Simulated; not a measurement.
Consider the ligand exchange at a B–C bond: `BC[SiH](N)Cl` + H₂S → `BS` + `C[SiH](N)Cl`.

Gas-phase electronic energies from the program, PBE0-D4/def2-TZVP geometries. CCSD(T)/CBS adds triple-zeta CCSD(T) − MP2 to the extrapolated MP2 energy (def2 sets, frozen cores). This one scheme is used for every species. DFT in def2-TZVPP. One conformer a species, not always the lowest.

`BC[SiH](N)Cl`:

```xyz
12

B    -0.098   -0.846    1.899
C     0.177    0.342    0.956
Si   -0.304   -0.125   -0.789
N     0.172    1.114   -1.857
Cl    0.558   -1.970   -1.205
H    -1.213   -1.063    2.281
H     0.778   -1.587    2.233
H     1.226    0.650    0.912
H    -0.463    1.211    1.150
H    -1.758   -0.328   -0.957
H    -0.184    1.118   -2.800
H     1.108    1.484   -1.824
```

H₂S:

Z-matrix (Å, degrees):
```
S
H 1 1.341
H 1 1.341 2 92.3
```

`BS`:

Cartesian coordinates in Å:
```
B -0.560 0.078 -0.130
S 0.856 0.187 0.918
H -1.573 0.512 0.322
H -0.492 -0.401 -1.217
H 1.769 -0.376 0.107
```

`C[SiH](N)Cl`:

Cartesian coordinates in Å:
```
C -0.589 -0.113 -1.276
Si -0.103 0.479 0.412
N 1.266 -0.380 0.959
Cl -1.774 0.261 1.634
H -1.475 0.418 -1.628
H 0.226 0.049 -1.986
H -0.825 -1.180 -1.256
H 0.228 1.921 0.471
H 1.292 -1.385 0.887
H 1.754 -0.069 1.783
```

| species | ωB97M-V energy (Eh) |
| --- | --- |
| `BC[SiH](N)Cl` | -871.65962 |
| H₂S | -399.37365 |
| `BS` | -424.82879 |
| `C[SiH](N)Cl` | -846.23546 |

(1) Work out ΔE.

Largest T1 diagnostic among the species: 0.015.

Results:

(1) ΔE = (-424.82879) + (-846.23546) − (-871.65962) − (-399.37365) = -0.03098 Eh = -0.84 eV. CCSD(T)/CBS gives -0.85 eV.

From PBE to PBE0 (25 % exact exchange), in def2-TZVPP and without D4, ΔE moves by +0.03 eV. The D4 term adds +0.05 eV with B3LYP and +0.03 eV with PBE0; it sums over pairs of atoms, weighted by their polarisabilities, and B3LYP, whose exchange is more repulsive, gets the larger term.

B3LYP here is the variant with VWN-RPA as its local correlation; programs differ in this.

Wall-clock times of runs on species here (3 to 12 atoms): PBE0-D4/def2-TZVPP single point (4 runs), 0.25 to 3.4 s each on 2 to 4 threads; CCSD(T)/def2-TZVPP single point (4 runs), 0.3 s to 2.8 min each on 2 to 4 threads, plus one NVIDIA H100 GPU for one of the runs; wB97M-V/def2-TZVPP single point (4 runs), 0.7 to 12 s each on 2 to 4 threads; PBE0-D4/def2-TZVP relaxation (4 runs), 0.6 to 72 s each on 2 to 4 threads, plus one NVIDIA H100 GPU for one of the runs. They ran on AMD EPYC 7R13 or Arm Neoverse V2 (where recorded). Some hosts and some GPUs were shared, and the program was a development build.
